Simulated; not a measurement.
Species: Br III. Configuration: [Ar] 3d9 4s2 4p3 4f1 (not the ground configuration).

All-electron calculation, Dirac Kohn-Sham, PBEsol, spin-unpolarised, spherical densities, finite nucleus; open shells fill j = l - 1/2 first; Fermi nuclear charge, rms radius 4.1629 fm. Program: a radial shooting solver on a logarithmic mesh with Libxc functionals.

Energy parts (eV):
part                       energy
total                  -70750.982
kinetic                 72553.635
electron-nucleus      -169528.249
Hartree                 28636.598
exchange-correlation    -2412.966

Orbitals (lengths in bohr, moments of r in powers of bohr; <r^-3> diverges for s and p1/2):
| orbital | occ. | eigenvalue (eV) | <r^4> | <r^-3> | <r^2> | small-component weight |
|---|---|---|---|---|---|---|
| 1s1/2 | 2 | -13353.17 | 0.00001564 | - | 0.002463 | 1.61e-02 |
| 2s1/2 | 2 | -1782.176 | 0.003103 | - | 0.04234 | 3.18e-03 |
| 2p1/2 | 2 | -1610.299 | 0.002135 | - | 0.03254 | 3.17e-03 |
| 2p3/2 | 4 | -1562.861 | 0.002309 | 1297 | 0.03398 | 3.10e-03 |
| 3s1/2 | 2 | -284.1805 | 0.1865 | - | 0.3438 | 7.81e-04 |
| 3p1/2 | 2 | -224.3444 | 0.2107 | - | 0.3544 | 7.32e-04 |
| 3p3/2 | 4 | -217.3282 | 0.2261 | 193.7 | 0.3672 | 7.12e-04 |
| 3d3/2 | 4 | -113.5454 | 0.3266 | 25.11 | 0.3956 | 6.00e-04 |
| 3d5/2 | 5 | -112.3963 | 0.3346 | 24.30 | 0.4006 | 5.94e-04 |
| 4s1/2 | 2 | -52.0568 | 9.748 | - | 2.541 | 1.48e-04 |
| 4p1/2 | 2 | -37.5745 | 16.19 | - | 3.221 | 1.19e-04 |
| 4p3/2 | 1 | -36.7574 | 17.17 | 22.70 | 3.319 | 1.16e-04 |
| 4f5/2 | 1 | -6.3053 | 1724 | 0.01916 | 33.47 | 1.00e-05 |
| 4f7/2 | 0 | -6.3050 | 1724 | 0.01915 | 33.47 | 1.00e-05 |

The highest occupied level is 4f5/2 at -6.305 eV. Summed over all electrons, <r^2> = 55.05 bohr^2, which gives a Langevin (diamagnetic) susceptibility term of -43.6 x 10^-6 cm^3/mol. The electron density at the nucleus is 4.432e+04 e/bohr^3. The density falls to 0.001 e/bohr^3 at r = 4.03 bohr.

The run behind this took 0.15 s of wall time on one thread (processor not recorded).
